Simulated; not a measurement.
The geometry has C3 symmetry (within 0.05 Å) and had no frequency check at the DFT level, so a distortion to lower symmetry isn't ruled out.

Z-matrix (Å, degrees):
```
N
H 1 1.0343
Al 1 1.9219 2 107.60
H 3 1.6067 1 122.86 2 26.90
Al 1 1.9431 2 110.48 3 -135.97
H 5 1.6067 1 126.83 2 -29.35
N 5 1.9219 6 122.86 1 147.30
H 7 1.0343 5 107.61 6 26.89
Al 7 1.9431 8 110.50 5 -135.97
H 9 1.6067 7 126.83 8 -29.34
N 9 1.9219 10 122.85 7 147.29
H 11 1.0343 9 107.59 10 26.90
Al 1 1.9694 2 104.60 3 126.29
H 13 1.5983 1 116.55 2 -28.34
N 13 1.9200 14 118.47 2 139.27
H 15 1.0325 13 109.69 14 32.62
Al 15 1.9200 16 109.69 13 120.01
H 17 1.5983 15 118.48 16 32.60
Al 15 1.9201 16 109.68 13 -120.00
H 19 1.5983 15 118.47 16 32.62
H 19 1.6549 20 119.22 15 122.44
H 13 1.6549 14 119.22 15 122.44
H 17 1.6549 18 119.22 15 122.43
N 9 2.0562 10 92.89 21 -172.65
H 24 1.0331 9 104.19 10 54.68
H 24 1.0331 25 102.09 9 107.84
Al 24 1.9147 25 111.77 26 119.64
H 27 1.6044 24 115.02 25 -56.37
N 27 1.9146 28 115.02 24 -120.00
H 29 1.0331 27 111.76 28 -56.40
H 29 1.0331 30 102.09 27 -119.65
N 27 1.9147 28 115.01 24 120.00
H 32 1.0331 27 111.76 28 -56.39
H 32 1.0331 33 102.09 27 -119.64
```
Charge 0, spin multiplicity 1.

**Question.** Estimate the HOMO, HOMO–LUMO gap and vertical ionisation energy (Delta-SCF) that the program with PBE-D3(BJ)/def2-SVP returns for this input.

**Answer.** 
```yaml
HOMO: -5.77 eV
HOMO–LUMO gap: 4.84 eV
vertical ionisation energy (Delta-SCF): 7.64 eV
```
